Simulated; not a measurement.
Au(NCMe)F (C₂H₃AuFN). The state is a singlet with charge 0. Geometry PBE0-D4/def2-SVP; atoms count from 1.

```xyz
8

Au    2.623    0.870   -0.434
N     0.808    0.270   -0.129
C    -0.274   -0.090    0.048
C    -1.630   -0.541    0.270
H    -1.749   -1.570   -0.101
H    -2.336    0.114   -0.262
H    -1.862   -0.519    1.345
F     4.420    1.465   -0.737
```

In the def2 sets Au takes a core potential; there is no spin–orbit coupling.

(1) Estimate the Mulliken populations from the PBE0/def2-TZVP orbitals of the program.

(2) And the Mayer bond orders between bonded heavy atoms (over 0.3)?

Results:

(1) 
```json
{"atom": "Au1", "charge (e)": "0.36", "d electrons": "9.44"}
{"atom": "N2", "charge (e)": "-0.07", "d electrons": "–"}
{"atom": "C3", "charge (e)": "-0.07", "d electrons": "–"}
{"atom": "C4", "charge (e)": "-0.25", "d electrons": "–"}
{"atom": "H5", "charge (e)": "0.18", "d electrons": "–"}
{"atom": "H6", "charge (e)": "0.18", "d electrons": "–"}
{"atom": "H7", "charge (e)": "0.18", "d electrons": "–"}
{"atom": "F8", "charge (e)": "-0.52", "d electrons": "–"}
```
Mulliken values and Mayer orders depend strongly on the basis.

(2) Au1–N2 0.75 (1.94 Å); Au1–F8 0.73 (1.92 Å); N2–C3 2.67 (1.15 Å); C3–C4 0.99 (1.45 Å).
